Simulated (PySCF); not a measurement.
PySCF input (PW6B95/def2-TZVPD):

```python
from pyscf import gto, scf, dft

mol = gto.M(
    atom='''
    Si   -1.52844235   -0.59639633    0.07234357
    Ge    0.72022193    0.28693164   -0.03474156
    H    -2.25016024   -0.03933995   -1.14584848
    H    -2.24052846    0.21391062    1.14543090
    H     1.41590051   -0.63460543   -1.13725411
    H     1.42587937   -0.37222897    1.23659161
    ''',
    basis='def2-tzvpd',
    charge=-1,
    spin=1,
    verbose=4,
)

mf = dft.UKS(mol, xc='pw6b95').density_fit(auxbasis='def2-universal-jkfit')
mf.grids.level = 3
mf.conv_tol = 1e-9
mf.max_cycle = 100
mf.max_memory = 1500
mf.kernel()
if not mf.converged:
    mf = mf.newton()
    mf.kernel(mf.make_rdm1())
for _ in range(2):
    mo, _, stable, _ = mf.stability(return_status=True)
    if stable:
        break
    mf.kernel(mf.make_rdm1(mo, mf.mo_occ))
mf.analyze()
```

Output:

```
PySCF version 2.14.0

[INPUT] verbose = 4
[INPUT] num. atoms = 6
[INPUT] num. electrons = 51
[INPUT] charge = -1
[INPUT] spin (= nelec alpha-beta = 2S) = 1
[INPUT] symmetry False subgroup None
[INPUT] Mole.unit = angstrom
[INPUT] Symbol           X                Y                Z      unit          X                Y                Z       unit  Magmom
[INPUT]  1 Si    -1.528442350000  -0.596396330000   0.072343570000 AA   -2.888337438687  -1.127025725396   0.136709534173 Bohr   0.0
[INPUT]  2 Ge     0.720221930000   0.286931640000  -0.034741560000 AA    1.361022196606   0.542222216072  -0.065652033540 Bohr   0.0
[INPUT]  3 H     -2.250160240000  -0.039339950000  -1.145848480000 AA   -4.252186589986  -0.074341731254  -2.165339807449 Bohr   0.0
[INPUT]  4 H     -2.240528460000   0.213910620000   1.145430900000 AA   -4.233985163694   0.404232486936   2.164550695614 Bohr   0.0
[INPUT]  5 H      1.415900510000  -0.634605430000  -1.137254110000 AA    2.675664183532  -1.199230459862  -2.149098801936 Bohr   0.0
[INPUT]  6 H      1.425879370000  -0.372228970000   1.236591610000 AA    2.694521495967  -0.703410808929   2.336819470835 Bohr   0.0

nuclear repulsion = 145.238014787704
number of shells = 53
number of NR pGTOs = 219
number of NR cGTOs = 133
basis = def2-tzvpd
ecp = {}

******** <class 'pyscf.df.df_jk.DFUKS'> ********
method = DFUKS
initial guess = minao
damping factor = 0
level_shift factor = 0
DIIS = <class 'pyscf.scf.diis.CDIIS'>
diis_start_cycle = 1
diis_space = 8
diis_damp = 0
SCF conv_tol = 1e-09
SCF conv_tol_grad = None
SCF max_cycles = 100
direct_scf = False
number electrons alpha = 26  beta = 25
XC library pyscf.dft.libxc version 7.1.2
    S. Lehtola, C. Steigemann, M. J. T. Oliveira, and M. A. L. Marques,  SoftwareX 7, 1–5 (2018)
XC functionals = pw6b95
    Y. Zhao and D. G. Truhlar,  J. Phys. Chem. A 109, 5656 (2005)
radial grids:
    Treutler-Ahlrichs [JCP 102, 346 (1995); DOI:10.1063/1.469408] (M4) radial grids

becke partition: Becke, JCP 88, 2547 (1988); DOI:10.1063/1.454033
pruning grids: <function nwchem_prune>
grids dens level: 3
symmetrized grids: False
atomic radii adjust function: <function treutler_atomic_radii_adjust>
small_rho_cutoff = 0
Set gradient conv threshold to 3.16228e-05
tot grids = 79056
******** <class 'pyscf.df.df.DF'> ********
auxbasis = def2-universal-jkfit
init E= -2369.26639812044
  alpha nocc = 26  HOMO = -0.150122982258363  LUMO = -0.0111985648752023
  beta  nocc = 25  HOMO = -0.237444147182805  LUMO = -0.15012298225836

WARN: HOMO -0.150122982258363 >= LUMO -0.15012298225836
[...]
  beta  nocc = 25  HOMO = -0.0427875527034463  LUMO = 0.0828260751853556
  HOMO = -0.00462203263929  LUMO = 0.0828260751854  gap/eV = 2.37958
Extra cycle  E= -2370.15569581791  delta_E= -2.64e-11  |g|= 2.54e-06  |ddm|= 1.34e-05
converged SCF energy = -2370.15569581791  <S^2> = 0.75919838  2S+1 = 2.0091773
uhf_internal: lowest eigs of H = [0.14950904 0.22607141 0.22820755]
<class 'pyscf.df.df_jk.DFUKS'> wavefunction is stable in the internal stability analysis
**** SCF Summaries ****
Total Energy =                       -2370.155695817914875
Nuclear Repulsion Energy =             145.238014787704287
One-electron Energy =                -3599.162429281042932
Two-electron Energy =                 1083.768718675423543
Two-electron Coulomb Energy =         1186.638981277227458
DFT Exchange-Correlation Energy =     -102.870262601803816
HOMO-LUMO gap [eV] =                     2.379584218734960
**** MO energy ****
                             alpha | beta                alpha | beta
MO #1   energy= -399.337048050032  | -399.336454044622  occ= 1 | 1
MO #2   energy= -66.23091873887    | -66.2289486490467  occ= 1 | 1
MO #3   energy= -49.808082516879   | -49.8078434870428  occ= 1 | 1
MO #4   energy= -44.288557981323   | -44.2875774242151  occ= 1 | 1
MO #5   energy= -44.2877307021853  | -44.2874826742769  occ= 1 | 1
MO #6   energy= -44.2872643256653  | -44.2870121356011  occ= 1 | 1
MO #7   energy= -6.09109585999465  | -6.09023953826038  occ= 1 | 1
MO #8   energy= -5.15655401884773  | -5.15460026121285  occ= 1 | 1
MO #9   energy= -4.24633828913735  | -4.24441436606091  occ= 1 | 1
MO #10  energy= -4.24463358172815  | -4.24409396406403  occ= 1 | 1
MO #11  energy= -4.24290941918577  | -4.24236847686908  occ= 1 | 1
MO #12  energy= -3.49261858194386  | -3.48811854134854  occ= 1 | 1
MO #13  energy= -3.48931365671705  | -3.48739349136776  occ= 1 | 1
MO #14  energy= -3.48798792214795  | -3.48570040509916  occ= 1 | 1
MO #15  energy= -1.03769227855688  | -1.03620139773918  occ= 1 | 1
MO #16  energy= -1.03646969705641  | -1.03576499420889  occ= 1 | 1
MO #17  energy= -1.03584683197278  | -1.03488678773764  occ= 1 | 1
MO #18  energy= -1.03511647179199  | -1.03353636207657  occ= 1 | 1
MO #19  energy= -1.03357703149058  | -1.03304555771767  occ= 1 | 1
MO #20  energy= -0.371983348749234 | -0.361530307560447 occ= 1 | 1
MO #21  energy= -0.306197160835577 | -0.293933115330901 occ= 1 | 1
MO #22  energy= -0.170316903990438 | -0.166211708904386 occ= 1 | 1
MO #23  energy= -0.139599715695427 | -0.135666329037067 occ= 1 | 1
MO #24  energy= -0.104714917529803 | -0.0997882284696789 occ= 1 | 1
MO #25  energy= -0.0720184165368671 | -0.0427875527034463 occ= 1 | 1
MO #26  energy= -0.00462203263928807 | 0.0828260751853556 occ= 1 | 0
MO #27  energy= 0.14725676376806   | 0.150831810945288  occ= 0 | 0
MO #28  energy= 0.153798531996529  | 0.156395413909685  occ= 0 | 0
MO #29  energy= 0.188090013106642  | 0.192465404888928  occ= 0 | 0
MO #30  energy= 0.192999131468815  | 0.195828745685508  occ= 0 | 0
MO #31  energy= 0.209920999529432  | 0.212218836990257  occ= 0 | 0
MO #32  energy= 0.212685587175006  | 0.218074162541773  occ= 0 | 0
MO #33  energy= 0.217917087633286  | 0.221425977683519  occ= 0 | 0
MO #34  energy= 0.228638579808289  | 0.229569556640726  occ= 0 | 0
MO #35  energy= 0.232204860721678  | 0.233684775318466  occ= 0 | 0
MO #36  energy= 0.232750453714103  | 0.239933333739822  occ= 0 | 0
MO #37  energy= 0.239951120078591  | 0.246008875884815  occ= 0 | 0
MO #38  energy= 0.261284083678852  | 0.264009159047114  occ= 0 | 0
MO #39  energy= 0.261711379855521  | 0.265908566203713  occ= 0 | 0
MO #40  energy= 0.272491597449166  | 0.279927932961828  occ= 0 | 0
MO #41  energy= 0.292613515511988  | 0.300324051988726  occ= 0 | 0
MO #42  energy= 0.313909174716882  | 0.316326956437273  occ= 0 | 0
MO #43  energy= 0.326481384517068  | 0.330538589782736  occ= 0 | 0
MO #44  energy= 0.328681518569522  | 0.333744534614617  occ= 0 | 0
MO #45  energy= 0.338999087884062  | 0.343683212482262  occ= 0 | 0
MO #46  energy= 0.366508145954033  | 0.367924316073856  occ= 0 | 0
MO #47  energy= 0.374796033586138  | 0.376947773526174  occ= 0 | 0
MO #48  energy= 0.385058562916815  | 0.386552539578816  occ= 0 | 0
MO #49  energy= 0.385160809243844  | 0.388561881118787  occ= 0 | 0
MO #50  energy= 0.402160403773579  | 0.403013525226917  occ= 0 | 0
MO #51  energy= 0.402308813895132  | 0.407529785392039  occ= 0 | 0
MO #52  energy= 0.416197382165096  | 0.42097850387538   occ= 0 | 0
MO #53  energy= 0.439208166436776  | 0.441624756136703  occ= 0 | 0
MO #54  energy= 0.452259557896906  | 0.461285030537212  occ= 0 | 0
MO #55  energy= 0.456355603715389  | 0.464750162409606  occ= 0 | 0
MO #56  energy= 0.492987755423778  | 0.501645820096886  occ= 0 | 0
MO #57  energy= 0.51022707600515   | 0.514349372407179  occ= 0 | 0
MO #58  energy= 0.516956431403325  | 0.521656514348554  occ= 0 | 0
MO #59  energy= 0.546642260222363  | 0.553998655810806  occ= 0 | 0
MO #60  energy= 0.548982633211164  | 0.554485552664586  occ= 0 | 0
MO #61  energy= 0.556236426230381  | 0.566945269117005  occ= 0 | 0
MO #62  energy= 0.571847960663579  | 0.57522269612255   occ= 0 | 0
MO #63  energy= 0.604947998991952  | 0.609138037917105  occ= 0 | 0
MO #64  energy= 0.608496250512265  | 0.616860977530019  occ= 0 | 0
MO #65  energy= 0.630310282368906  | 0.636516953133578  occ= 0 | 0
MO #66  energy= 0.633821247253973  | 0.641235265509614  occ= 0 | 0
MO #67  energy= 0.657345984634969  | 0.666754068457671  occ= 0 | 0
MO #68  energy= 0.674059219253476  | 0.677553534904755  occ= 0 | 0
MO #69  energy= 0.691703849384892  | 0.696938586807493  occ= 0 | 0
MO #70  energy= 0.729437672753955  | 0.741308648550809  occ= 0 | 0
MO #71  energy= 0.739400447464085  | 0.742100616762955  occ= 0 | 0
MO #72  energy= 0.766473551377719  | 0.771636405884667  occ= 0 | 0
MO #73  energy= 0.768911758095144  | 0.774892026375502  occ= 0 | 0
MO #74  energy= 0.800579045628288  | 0.808000698260486  occ= 0 | 0
MO #75  energy= 0.861154919095481  | 0.869306971413937  occ= 0 | 0
MO #76  energy= 0.864960592543581  | 0.872170185069476  occ= 0 | 0
MO #77  energy= 0.913346302688588  | 0.921042604955442  occ= 0 | 0
MO #78  energy= 1.11883262353379   | 1.13093488323113   occ= 0 | 0
MO #79  energy= 1.12322885180555   | 1.13590911244676   occ= 0 | 0
MO #80  energy= 1.13367970424901   | 1.14041911979107   occ= 0 | 0
MO #81  energy= 1.14435904971519   | 1.15644051254709   occ= 0 | 0
MO #82  energy= 1.20533604844259   | 1.22049550948054   occ= 0 | 0
MO #83  energy= 1.22635781237827   | 1.23269327123768   occ= 0 | 0
MO #84  energy= 1.24800560899831   | 1.25499392765964   occ= 0 | 0
MO #85  energy= 1.25585947212432   | 1.26540689335229   occ= 0 | 0
MO #86  energy= 1.26900826611207   | 1.27951597085459   occ= 0 | 0
MO #87  energy= 1.2915023659083    | 1.30052718452456   occ= 0 | 0
MO #88  energy= 1.29634230465839   | 1.30836166856365   occ= 0 | 0
MO #89  energy= 1.33014143623475   | 1.33841767927706   occ= 0 | 0
MO #90  energy= 1.33421205564803   | 1.34112976234998   occ= 0 | 0
MO #91  energy= 1.33782351315129   | 1.34352783893996   occ= 0 | 0
MO #92  energy= 1.34014633165763   | 1.35154666956991   occ= 0 | 0
MO #93  energy= 1.38444207286869   | 1.39400739674725   occ= 0 | 0
MO #94  energy= 1.39324023398843   | 1.40347596378666   occ= 0 | 0
MO #95  energy= 1.39333253611791   | 1.40729011647764   occ= 0 | 0
MO #96  energy= 1.42486695399493   | 1.43860123363131   occ= 0 | 0
MO #97  energy= 1.46346553912949   | 1.47490512182632   occ= 0 | 0
MO #98  energy= 1.48959079125243   | 1.50626943437239   occ= 0 | 0
MO #99  energy= 1.58286470793322   | 1.5962797849629    occ= 0 | 0
MO #100 energy= 1.63115654112006   | 1.64200319621242   occ= 0 | 0
MO #101 energy= 1.71051221061749   | 1.71881570777817   occ= 0 | 0
MO #102 energy= 1.74591893042393   | 1.75958051648487   occ= 0 | 0
MO #103 energy= 1.74788680608606   | 1.76110159922157   occ= 0 | 0
MO #104 energy= 1.95016479980121   | 1.9646812369394    occ= 0 | 0
[...]
```
